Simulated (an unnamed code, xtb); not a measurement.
Zero-point energy: GFN2-xTB against PBE0 for 6 period-3 main-group species (kcal/mol; each level at its own relaxed geometries; xtb for GFN2-xTB; the unnamed code for the rest; where no basis is named, def2-TZVPD; DFT functionals carry a dispersion term only where D3 is named).

| species | quantity | GFN2-xTB |
|---|---|---|
| [F3OSi]−, singlet | harmonic zero-point energy | 7.07 |
| [tetrachloroaluminate]−, singlet | harmonic zero-point energy | 3.25 |
| [Al(OH)4]− (SMILES [OH][Al-]([OH])([OH])[OH]), singlet | harmonic zero-point energy | 30.65 |
| [H6NSi2]− (disilylamide, (SiH3)2N−), singlet | harmonic zero-point energy | 30.26 |
| [C2H7OSi]− (dimethylsilanolate, (CH3)2SiH–O−), singlet | harmonic zero-point energy | 52.75 |
| [AlF4]−, singlet | harmonic zero-point energy | 5.41 |

Question: Predict the sign and size of the difference between GFN2-xTB and PBE0 for these rows.

Answer: Over these rows GFN2-xTB lies above PBE0 in 1 and below it in 5. Mean signed difference -1.14 kcal/mol (median -0.64), mean absolute 1.32 kcal/mol. Range: -3.13 ([Al(OH)4]− (SMILES [OH][Al-]([OH])([OH])[OH]), singlet) to +0.53 ([C2H7OSi]−, singlet); the mean absolute value is 5.8 % of the mean PBE0 value.

```tsv
species	quantity	GFN2-xTB	PBE	PBE0	GFN2-xTB − PBE0
[F3OSi]−, singlet	harmonic zero-point energy	7.07	7.26	7.68	-0.61
[tetrachloroaluminate]−, singlet	harmonic zero-point energy	3.25	3.51	3.64	-0.40
[Al(OH)4]− (SMILES [OH][Al-]([OH])([OH])[OH]), singlet	harmonic zero-point energy	30.65	32.48	33.78	-3.13
[H6NSi2]−, singlet	harmonic zero-point energy	30.26	31.71	32.84	-2.58
[C2H7OSi]−, singlet	harmonic zero-point energy	52.75	50.59	52.21	+0.53
[AlF4]−, singlet	harmonic zero-point energy	5.41	5.82	6.09	-0.68
```

PBE0 is itself an approximate functional, so these are differences between two approximations. How the rows were picked: each rests on the lowest structure that PBE0 found for a species, here main-group singlets alone, and only if it has the bonds drawn (isomer and cluster sets apart). 7 such values of this class stand on points that pass the checks (modes over 15 cm⁻¹, clear bonding, no singlet with degenerate open orbitals and, where defined, T1 under 0.022 for singlets or 0.03 for open shells and <S²> within 0.1 of the pure value); species with a large T1 in CCSD(T) are not taken. For 6 of them GFN2-xTB reaches like points (same bonds, angles within 12°, torsions within 30°, angle sums at three-coordinate atoms within 8°) that pass too; the other 1 are left out, so the spread may be understated. All of them are shown. Differences are taken before rounding.
